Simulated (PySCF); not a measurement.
Job file and geometry (Å, from GFN2-xTB) of an NMR shielding run on `InChI=1S/C4H10GeSi3/c1-3-7-8(5,6)4-2/h1-2H,7H2,5-6H3/t8-/m0/s1`, GIAO PBE0/pcSseg-1 NMR shielding, non-relativistic, gas phase in PySCF; density fitting, a coarse starting grid and PySCF grid level 2 are the driver's defaults:

```
$ OMP_NUM_THREADS=1 python probes_run.py task.json out

{"job": {"kind": "nmr", "xc": "PBE0", "basis": "pcSseg-1"}, "charge": 0, "multiplicity": 1}
C      1.229363    -3.479296     0.559345
C      1.418326    -2.437879    -0.011654
Si     1.629981    -0.803879    -0.854585
Si    -0.045379     0.571205     0.042933
Si     0.006282     0.956055     2.344021
Ge    -2.167881    -0.251777    -0.624448
C      0.088225     2.205989    -0.832037
C      0.159896     3.265411    -1.399598
H      1.078665    -4.396838     1.053048
H      1.537859    -1.060518    -2.298456
H      2.990755    -0.339878    -0.552072
H     -0.128753    -0.316799     3.057631
H     -1.062198     1.840463     2.814333
H      1.281562     1.554859     2.741919
H     -2.380759    -0.435764    -2.102350
H     -3.369655     0.558941    -0.220500
H     -2.496879    -1.615585    -0.079203
H      0.221832     4.191607    -1.896638
```

Task: What does the program print?

Result: 
```
coarse grid: 72096 points
cycle   1  E = -3102.6065063845  dE = -1.475e-01  |g| = 9.434e-01  |ddm| = 4.115e+00
cycle   2  E = -3102.5896944813  dE =  1.681e-02  |g| = 9.182e-01  |ddm| = 1.407e+00
cycle   3  E = -3102.6986249912  dE = -1.089e-01  |g| = 9.717e-02  |ddm| = 7.745e-01
cycle   4  E = -3102.6993602760  dE = -7.353e-04  |g| = 6.712e-02  |ddm| = 1.247e-01
cycle   5  E = -3102.7004801593  dE = -1.120e-03  |g| = 1.432e-02  |ddm| = 5.570e-02
cycle   6  E = -3102.7005361822  dE = -5.602e-05  |g| = 3.152e-03  |ddm| = 1.883e-02
cycle   7  E = -3102.7005389185  dE = -2.736e-06  |g| = 1.279e-03  |ddm| = 4.935e-03
final grid: 147368 points
cycle   8  E = -3102.7005626940  dE =  1.455e-06  |g| = 2.737e-03  |ddm| = 3.504e-03
cycle   9  E = -3102.7005547311  dE =  7.963e-06  |g| = 6.211e-03  |ddm| = 6.007e-03
cycle  10  E = -3102.7005646019  dE = -9.871e-06  |g| = 2.051e-04  |ddm| = 4.211e-03
cycle  11  E = -3102.7005646144  dE = -1.251e-08  |g| = 4.802e-05  |ddm| = 2.788e-04
cycle  12  E = -3102.7005646149  dE = -5.075e-10  |g| = 1.521e-05  |ddm| = 4.084e-05
converged SCF energy = -3102.7005646149

GIAO shielding tensors (ppm)
atom      isotropic    diamagn.    paramagn.     s11        s22        s33       span
  0 C       79.090     259.856    -180.766     -4.591     -3.596    245.457    250.048
  1 C      103.127     261.265    -158.138      8.064     11.757    289.559    281.495
  2 Si     441.417     879.136    -437.719    425.139    437.005    462.108     36.969
  3 Si     458.691     881.345    -422.654    437.909    453.081    485.083     47.174
  4 Si     456.380     879.567    -423.187    437.155    454.681    477.304     40.150
  5 Ge    1678.372    2756.854   -1078.482   1625.457   1660.708   1748.950    123.492
  6 C      102.678     262.323    -159.645      5.932      8.885    293.216    287.285
  7 C       78.683     260.498    -181.815     -4.167     -3.572    243.788    247.956
  8 H       29.730      32.824      -3.095     24.357     24.862     39.969     15.612
  9 H       27.098      27.669      -0.571     23.891     25.256     32.146      8.255
 10 H       27.116      27.477      -0.361     23.561     25.259     32.527      8.966
 11 H       28.022      29.253      -1.232     24.307     26.450     33.308      9.001
 12 H       27.916      28.524      -0.608     24.178     26.064     33.505      9.327
 13 H       27.898      28.384      -0.486     24.229     25.554     33.911      9.682
 14 H       28.206      29.617      -1.411     21.578     22.772     40.270     18.692
 15 H       28.231      29.559      -1.328     21.486     22.843     40.364     18.878
 16 H       28.320      30.353      -2.034     21.449     23.405     40.106     18.657
 17 H       29.709      33.453      -3.744     24.330     24.454     40.342     16.012
```

Relativistic effects, spin–orbit coupling among them, are left out; they matter for Ge and for the light atoms bonded to it.

Size and cost of the density-fitted run: 231 basis functions, 64 s wall time on 1 thread of an Arm Neoverse V1, shared host; peak memory 1 GiB.
